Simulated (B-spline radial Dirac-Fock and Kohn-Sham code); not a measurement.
# Electron momentum distribution of U⁷⁷⁺: Compton profiles

System: uranium as U⁷⁷⁺ in the configuration [Ne] 3s2 3p3.

Method: the impulse approximation on Dirac-Fock orbitals of the configuration average with a finite nucleus. Computed with an atomic code on a B-spline grid. pz is in atomic units of momentum; subshell profiles are per electron, for a selection of subshells; open shells are spread over both j values by their weights.

| pz | J total | J 2p1/2 | J 2p3/2 | J 3p3/2 |
| --- | --- | --- | --- | --- |
| 0 | 0.3563 | 0.0126 | 0.0150 | 0.0338 |
| 0.77 | 0.3553 | 0.0126 | 0.0150 | 0.0338 |
| 1.1 | 0.3543 | 0.0126 | 0.0150 | 0.0338 |
| 1.5 | 0.3526 | 0.0126 | 0.0150 | 0.0338 |
| 2.1 | 0.3492 | 0.0126 | 0.0150 | 0.0338 |
| 3 | 0.3420 | 0.0126 | 0.0150 | 0.0336 |
| 4.2 | 0.3291 | 0.0126 | 0.0149 | 0.0332 |
| 5.9 | 0.3055 | 0.0126 | 0.0149 | 0.0319 |
| 8.4 | 0.2645 | 0.0126 | 0.0148 | 0.0277 |
| 12 | 0.2060 | 0.0123 | 0.0143 | 0.0186 |
| 17 | 0.1468 | 0.0116 | 0.0131 | 0.00742 |
| 23 | 0.1056 | 0.0101 | 0.0107 | 0.00239 |
| 33 | 0.06362 | 0.00698 | 0.00642 | 0.00182 |
| 46 | 0.03247 | 0.00365 | 0.00271 | 0.00111 |
| 64 | 0.01460 | 0.00136 | 0.000761 | 0.000331 |

J(0) = 0.3563. The 3s1/2 subshell gives the largest part, 30 %.

Mean momentum ⟨p⟩ by subshell (a.u.): 1s1/2 111, 2s1/2 40.1, 2p1/2 51.8, 2p3/2 41.9, 3s1/2 21.7, 3p1/2 25.6, 3p3/2 22.7.
